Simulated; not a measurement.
Species: the polonium ion Po13+. Configuration: [Xe] 4f14 5d1 6s2 (not the ground configuration). Calculated with a radial shooting solver on a logarithmic mesh with Libxc functionals: scalar-relativistic Kohn-Sham, r2SCAN, spin-polarised, spherical densities, finite nucleus; open shells are filled with parallel spins first (spin-orbit coupling, left out, can overturn this in heavy ions); meta-GGA in the generalised Kohn-Sham scheme; Fermi nuclear charge, rms radius 5.5628 fm.

Unscreened Slater integrals over Kohn-Sham orbitals (eV). They are taken over the spin-up orbitals. Empty in this configuration: 6p.

integral,value
"F0(6s,6s)",16.719
"F0(6s,5d)",19.159
"G2(6s,5d)",3.4268
"F0(6s,5p)",19.741
"G1(6s,5p)",2.0191
"F0(6s,5s)",20.122
"G0(6s,5s)",1.3074
"F0(6s,6p)",15.928
"G1(6s,6p)",10.446
"F0(5d,5d)",24.851
"F2(5d,5d)",13.336
"F4(5d,5d)",9.1601
"F0(5d,5p)",26.397
"F2(5d,5p)",13.978
"G1(5d,5p)",17.410
"G3(5d,5p)",11.057
"F0(5d,5s)",27.369
"G2(5d,5s)",12.462
"F0(5d,6p)",17.895
"F2(5d,6p)",7.1572
"G1(5d,6p)",2.2022
"G3(5d,6p)",2.2211
"F0(5p,5p)",28.396
"F2(5p,5p)",15.447
"F0(5p,5s)",29.709
"G1(5p,5s)",20.044
"F0(5p,6p)",18.393
"F2(5p,6p)",6.5460
"G0(5p,6p)",1.2574
"G2(5p,6p)",1.7887
"F0(5s,5s)",31.315
"F0(5s,6p)",18.727
"G1(5s,6p)",2.0189
"F0(6p,6p)",15.288
"F2(6p,6p)",8.3559

Derived for the open shells (J is the average intra-shell exchange parameter used in DFT+U). 5d: Racah B = F2/49 - 5 F4/441 = 0.1683 eV, C = 35 F4/441 = 0.7270 eV, C/B = 4.32, F4/F2 = 0.687, J = (F2 + F4)/14 = 1.607 eV.

Time and hardware: the calculation behind this took 0.27 s of wall time on one thread (processor not recorded).
